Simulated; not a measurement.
Q: These are the eigenvalues of the occupied orbitals of an atom or ion with whole-number occupations (hartree). All-electron calculation, Dirac Kohn-Sham, PBEsol, spin-unpolarised, spherical densities, finite nucleus; Fermi nuclear charge, rms radius of each element as measured or else 0.836 A^(1/3) + 0.57 fm. Program: a radial shooting solver on a logarithmic mesh with Libxc functionals.

orbital  eigenvalue
1s1/2     -7942.782
2s1/2     -1651.027
2p1/2     -1617.786
2p3/2     -1102.610
3s1/2     -447.3671
3p1/2     -429.2712
3p3/2     -303.7239
3d3/2     -273.5652
3d5/2     -253.4393
4s1/2     -130.9995
4p1/2     -121.7082
4p3/2     -85.39762
4d3/2     -70.57355
4d5/2     -65.02462
4f5/2     -45.63923
4f7/2     -43.98269
5s1/2     -35.81264
5p1/2     -31.49167
5p3/2     -20.73570
5d3/2     -14.34895
5d5/2     -12.88098
6s1/2      -7.46243
6p1/2      -5.78535
5f5/2      -5.23346
5f7/2      -4.89716
6p3/2      -3.27012
6d3/2      -1.25282
6d5/2      -1.02272
7s1/2      -0.88084
7p1/2      -0.46124
7p3/2      -0.17686

Which element is it, and in what charge state? The configuration may be excited. Open shells, if any, are shared by 2j + 1.

A: Z = 117, tennessine, charge 0: Ts in [Rn] 5f14 6d10 7s2 7p5. The list shows which subshells hold electrons but not how many an open one holds; the 1s level, -7942.8 hartree, gives Z - s = 126.0 by -(Z - s)^2/2, which with screening and relativity narrows Z to a few neighbours, and the depths of the outer levels then fix element, charge and occupations together.

Cost: the calculation behind this took 0.2 s (wall time) on one thread (processor not recorded).
